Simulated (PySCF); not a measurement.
A PySCF script (with the pyscf-properties extension) for the NMR shieldings of `C=N[SiH2][C@H](C)CCC#N`, C6H12N2Si, on a GFN2-xTB geometry:

```python
import basis_set_exchange as bse
import numpy as np
from pyscf import gto, dft
from pyscf.prop import nmr

atoms = """
C    -2.680946    1.779750   -0.470344
N    -1.858138    1.071534    0.144816
Si   -1.516515   -0.619709    0.176830
C     0.321887   -0.823580   -0.316050
C     0.633630   -2.310829   -0.468945
C     1.290603   -0.209186    0.696458
C     1.227794    1.322305    0.718290
C     2.129069    1.857156    1.702069
N     2.853654    2.263941    2.488188
H    -3.414594    1.402429   -1.187406
H    -2.693164    2.853697   -0.298389
H    -1.713536   -0.953764    1.586875
H    -2.330996   -1.478437   -0.693478
H     0.502428   -0.345669   -1.286102
H     0.488430   -2.830250    0.476217
H     1.667184   -2.460278   -0.780889
H    -0.013776   -2.771173   -1.211617
H     2.312924   -0.514401    0.448837
H     1.069625   -0.593173    1.695175
H     0.212892    1.650785    0.954229
H     1.502621    1.725795   -0.261220
"""
names = dict.fromkeys(["C", "N", "Si", "H"], "pcSseg-1")
basis = {el: gto.basis.parse(bse.get_basis(n, elements=[el], fmt="nwchem")) for el, n in names.items()}
mol = gto.M(atom=atoms, basis=basis, charge=0, verbose=0)
mf = dft.RKS(mol, xc="PBE0")
mf.grids.level = 2
mf.grids.alignment = dft.numint.BLKSIZE   # the property module wants whole blocks of grid points
mf.conv_tol = 1e-9
mf.kernel()

calc = nmr.RKS(mf)   # GIAO
C = mf.mo_coeff
Co = C[:, mf.mo_occ > 0]
resp = mf.gen_response(singlet=True, hermi=2)
def vind(x):   # induced exchange potential for any number of trial vectors
    d = np.einsum("pi,xij,qj->xpq", C, 2 * x.reshape(-1, C.shape[1], Co.shape[1]), Co, optimize=True)
    return np.einsum("xpq,pi,qj->xij", resp(d - d.transpose(0, 2, 1)), C, Co, optimize=True).ravel()
mo1, _ = nmr.rhf.solve_mo1(calc, with_cphf=vind)
sigma = calc.kernel(mo1)
for i, s in enumerate(sigma):   # ppm
    print("%2d %-2s %9.2f" % (i, mol.atom_pure_symbol(i), np.trace(s) / 3))
```

Problem. Give the expected output.

Solution. 
```
 0 C      14.25
 1 N    -151.75
 2 Si    369.75
 3 C     161.46
 4 C     168.18
 5 C     147.71
 6 C     169.36
 7 C      61.67
 8 N     -27.28
 9 H      23.04
10 H      23.14
11 H      26.77
12 H      26.79
13 H      30.92
14 H      30.73
15 H      30.38
16 H      30.43
17 H      29.73
18 H      29.74
19 H      27.58
20 H      29.92
```

These numbers come from an equivalent density-fitted implementation of the same equations, which agrees with the script to about 0.01 ppm for H and up to a few tenths of a ppm for heavy atoms, so last digits may differ.

Problem. Turn these shieldings into chemical shifts. δ = σ(ref) − σ, references computed at the same level: 13C (σref 186.93) and 29Si (σref 349.16) and 1H (σref 31.72) vs TMS; NH3 for 15N (σref 267.73).

Solution. Averaging equivalent atoms: C 0: 172.7; C 7: 125.3; C 5: 39.2; C 3: 25.5; C 4: 18.7; C 6: 17.6; N 1: 419.5; N 8: 295.0; Si 2: -20.6; H 9: 8.68; H 10: 8.57; H 11: 4.95; H 12: 4.92; H 19: 4.13; H 17: 1.99; H 18: 1.98; H 20: 1.80; H 14/15/16: 1.21; H 13: 0.80 ppm. Experimental scales use liquid or dissolved standards, which lie at an offset from isolated NH3 (liquid NH3: subtract about 20 ppm). Unscaled 15N shifts of sp2 nitrogen come out 20 to 40 ppm too high even then.

Size and cost of the density-fitted run: 220 basis functions, 53 s wall time on 1 thread of an Arm Neoverse V2, shared host; peak memory 0.93 GiB.
